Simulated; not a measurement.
Reactions of C2H5ClF2Si (`CC(F)[SiH](F)Cl`).

Gas-phase electronic energies from the program, PBE0-D4/def2-TZVP geometries. CCSD(T)/CBS adds triple-zeta CCSD(T) − MP2 to the extrapolated MP2 energy (def2 sets, frozen cores). This one scheme is used for every species. For Ge outer-core shells are correlated without core-valence functions, which leaves a few kJ/mol of doubt a bond. Scalar relativity is left out up to krypton. One conformer a species, not always the lowest.

(1) Order these by ΔE at CCSD(T)/CBS, lowest first. (Best estimate.)
A. `C[C@H](F)[Si@H](F)Cl` + `[CH3][Al]([F])[SH]` → `C[S][Al]([CH3])[F]` + `FC[SiH](F)Cl`
B. `C[C@H](F)[Si@H](F)Cl` + `CS[SiH2]O` → `O[SiH2][SiH](F)Cl` + `CSC(C)F`
C. `C[C@H](F)[Si@H](F)Cl` + `N=CO` → `COC=N` + `FC[SiH](F)Cl`
D. `C[C@H](F)[Si@H](F)Cl` + `C#[C][GeH3]` → `F[SiH](Cl)C#[C][GeH3]` + `CCF`
E. `C[C@H](F)[Si@H](F)Cl` + NH₃ → `N[SiH](F)Cl` + `CCF`
F. `C[C@H](F)[Si@H](F)Cl` + NH₃ → `CC(N)F` + `F[SiH2]Cl`
G. `C[C@H](F)[Si@H](F)Cl` + silanol → `F[SiH](Cl)O[SiH3]` + `CCF`

Largest T1 diagnostic: 0.014, for `N=CO`.

Results:

(1) G (-1.62 eV), E (-0.95 eV), D (-0.62 eV), F (+0.10 eV), A (+0.38 eV), C (+0.59 eV), B (+1.01 eV).

Wall times of runs on species here: PBE0-D4/def2-TZVP vibrational analysis (14 runs), 7.5 s to 3 min each. They ran on 2 to 4 threads of various AMD EPYC and Arm Neoverse processors (where recorded), plus one NVIDIA H100 GPU for one of the runs. Some shared hosts and GPUs; development build.
